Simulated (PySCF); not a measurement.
Caution: the highest occupied level lies above zero, a sign of self-interaction error and of too few diffuse functions.

```xyz
5

B      0.3802    -0.4325    -0.0504
C     -0.5559     0.6326     0.0738
O     -1.3397     1.5237     0.1779
H      1.5322    -0.1591    -0.2887
H     -0.0168    -1.5647     0.0874
```

Charge -1, multiplicity 1.

Q: Give the Mulliken and meta-Löwdin atomic charges from PBE0-D3(BJ)/def2-TZVPD (PySCF).

A: 
```csv
atom,Mulliken (e),meta-Löwdin (e)
B1,-0.93,-0.80
C2,0.50,0.26
O3,-0.51,-0.44
H4,-0.03,-0.01
H5,-0.03,-0.01
```
